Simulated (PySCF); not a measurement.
# How methods differ on the ionisation energy of Hs⁹⁰⁺

Hs⁹⁰⁺ [Ar] (1S) → Hs⁹¹⁺ [Ne] 3s2 3p5 (2P), as a difference of total energies. Calculation: PySCF 2.14, in an even-tempered Gaussian basis (16 s from 37 bohr⁻², ratio 2.5; 13 p from 48 bohr⁻², ratio 2.5; 4 d from 190 bohr⁻², ratio 2.7; 4 f from 280 bohr⁻², ratio 2.7); scalar relativity by spin-free X2C-1e. Correlated levels: outer shells: 1s2 frozen; virtual orbitals above 40 to 60 times the deepest correlated orbital energy dropped. The calculations carry no spin-orbit coupling.

| method | ionisation energy (eV) |
| --- | --- |
| UHF | 14876.4 |
| LDA | 14874.4 |
| PBE | 14876.7 |
| PBE0 | 14877.2 |
| r2SCAN | 14879.6 |
| BLYP | 14877.1 |
| BHandHLYP | 14877.6 |
| MP2 (outer shells) | 14877.9 |
| SCS-MP2 (outer shells) | 14877.7 |

A first-order spin-orbit estimate (lowest level to lowest level, LS coupling) adds -659.6 eV.

Breit and QED terms and the two-electron picture change are absent.

For comparison: 14200 ± 300 eV (theoretical estimate listed by NIST; NIST Atomic Spectra Database, ionization energies).
